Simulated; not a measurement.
C₇H₁₀CuNO⁺, that is Cu(acnac)(C2H2) with one electron fewer. The state is a doublet with charge 1. Geometry PBE-D4/def2-SVP, that of the neutral singlet; atoms count from 1.

| atom | x (Å) | y (Å) | z (Å) |
| --- | --- | --- | --- |
| Cu1 | 0.0290 | -0.3041 | -1.8203 |
| O2 | 0.7052 | -1.4303 | -0.3908 |
| C3 | 0.6104 | -1.1004 | 0.8470 |
| C4 | 1.1762 | -2.1064 | 1.8361 |
| C5 | 0.0333 | 0.0820 | 1.3560 |
| C6 | -0.5475 | 1.1326 | 0.5961 |
| C7 | -1.0641 | 2.3361 | 1.3592 |
| N8 | -0.6328 | 1.1255 | -0.7291 |
| H9 | 1.8923 | -1.6277 | 2.5346 |
| H10 | 0.3649 | -2.5475 | 2.4520 |
| H11 | 1.6866 | -2.9177 | 1.2858 |
| H12 | 0.0362 | 0.2055 | 2.4486 |
| H13 | -1.6220 | 2.0277 | 2.2653 |
| H14 | -1.7307 | 2.9624 | 0.7334 |
| H15 | -0.2171 | 2.9689 | 1.6988 |
| H16 | -1.0819 | 1.9686 | -1.1001 |
| C17 | 0.3712 | -1.2047 | -3.5237 |
| C18 | -0.2058 | -0.0989 | -3.7504 |
| H19 | 0.8441 | -2.1637 | -3.7391 |
| H20 | -0.6474 | 0.6922 | -4.3593 |

Estimate the Mulliken populations from the PBE0/def2-TZVP orbitals of the program.


```csv
atom,charge (e),spin (α − β),d electrons
Cu1,0.15,0.05,9.62
O2,-0.30,0.22,–
C3,0.36,-0.07,–
C4,-0.39,0.00,–
C5,-0.19,0.63,–
C6,0.19,-0.19,–
C7,-0.39,0.01,–
N8,-0.18,0.39,–
H9,0.17,0.00,–
H10,0.18,0.00,–
H11,0.18,0.00,–
H12,0.20,-0.03,–
H13,0.17,0.00,–
H14,0.16,0.00,–
H15,0.19,-0.01,–
H16,0.26,-0.02,–
C17,-0.11,0.01,–
C18,-0.12,0.01,–
H19,0.24,0.00,–
H20,0.23,0.00,–
```
Mulliken values depend strongly on the basis.

Where does the spin sit?

Summed by element: Cu 0.05, O 0.22, C 0.41, N 0.39, H -0.06, of 1 unpaired in all. Largest on single atoms: C5 0.63, N8 0.39, O2 0.22.

And the Mayer bond orders between heavy atoms (over 0.3)?

Cu1–O2 0.49 (1.94 Å); Cu1–N8 0.64 (1.92 Å); Cu1–C17 0.59 (1.96 Å); Cu1–C18 0.63 (1.96 Å); O2–C3 1.58 (1.28 Å); C3–C4 1.02 (1.52 Å); C3–C5 1.17 (1.41 Å); C5–C6 1.21 (1.42 Å); C6–C7 1.00 (1.52 Å); C6–N8 1.63 (1.33 Å); C17–C18 2.37 (1.27 Å).
